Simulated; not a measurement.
C4H13ClHfN2O, SMILES `C[N](C)[Hf]([OH])([Cl])[N](C)C`, 22 atoms. Total charge 0; spin multiplicity 1. Correlated methods include outer-core shells of Hf, which these sets cover unevenly. Hf takes the def2 core potential. Hardware: A = 4 threads of an AMD EPYC 7R13 on a shared host and a share of an NVIDIA H100 80 GB; B = 4 threads of an AMD EPYC 7R13 on a shared host. Correlated methods freeze the cores.

(1) Give the basis size and wall time and peak host memory of each of these runs. RKS HSE06 (plane-wave form)-D4/def2-TZVPP energy [A]; RHF-MP2/def2-QZVPP energy [A]; RHF-CCSD(T)/def2-SVP energy [A]; RKS PBE0-D4/def2-QZVPP energy [A]; direct RPA on PBE orbitals/def2-TZVPP energy [A]; RHF-CCSD(T)/def2-TZVPP energy [A]; RKS ωB97M-V/def2-SVP energy [B]; RKS ωB97M-V/def2-QZVPP energy [A]; RKS r2SCAN0-D4/def2-TZVPP energy [A]; RKS PBE0-D4/def2-TZVP relaxation (35 steps) [A]; RKS PBE0-D4/def2-SVP energy [B]; RKS BHLYP-D4/def2-TZVPP energy [A]. (Estimate.)

## Answers

(1) The calculation gave: Other jobs shared the machine, so times are rough.

```json
{"level": "RKS BHLYP-D4/def2-TZVPP", "job": "energy [A]", "functions": "497", "wall time": "2.8 s", "peak host memory (GiB)": "1.1"}
{"level": "RHF-CCSD(T)/def2-SVP", "job": "energy [A]", "functions": "213", "wall time": "3.3 s", "peak host memory (GiB)": "0.87"}
{"level": "RKS HSE06 (plane-wave form)-D4/def2-TZVPP", "job": "energy [A]", "functions": "497", "wall time": "3.7 s", "peak host memory (GiB)": "1.3"}
{"level": "RKS PBE0-D4/def2-QZVPP", "job": "energy [A]", "functions": "940", "wall time": "3.9 s", "peak host memory (GiB)": "1.5"}
{"level": "RKS r2SCAN0-D4/def2-TZVPP", "job": "energy [A]", "functions": "497", "wall time": "4.2 s", "peak host memory (GiB)": "1.2"}
{"level": "direct RPA on PBE orbitals/def2-TZVPP", "job": "energy [A]", "functions": "497", "wall time": "4.6 s", "peak host memory (GiB)": "2.7"}
{"level": "RKS PBE0-D4/def2-SVP", "job": "energy [B]", "functions": "213", "wall time": "6 s", "peak host memory (GiB)": "1.1"}
{"level": "RKS ωB97M-V/def2-QZVPP", "job": "energy [A]", "functions": "940", "wall time": "7 s", "peak host memory (GiB)": "1.7"}
{"level": "RHF-MP2/def2-QZVPP", "job": "energy [A]", "functions": "940", "wall time": "7 s", "peak host memory (GiB)": "1.7"}
{"level": "RKS ωB97M-V/def2-SVP", "job": "energy [B]", "functions": "213", "wall time": "16 s", "peak host memory (GiB)": "1.3"}
{"level": "RHF-CCSD(T)/def2-TZVPP", "job": "energy [A]", "functions": "497", "wall time": "44 s", "peak host memory (GiB)": "2.5"}
{"level": "RKS PBE0-D4/def2-TZVP", "job": "relaxation (35 steps) [A]", "functions": "372", "wall time": "81 s", "peak host memory (GiB)": "1.1"}
```
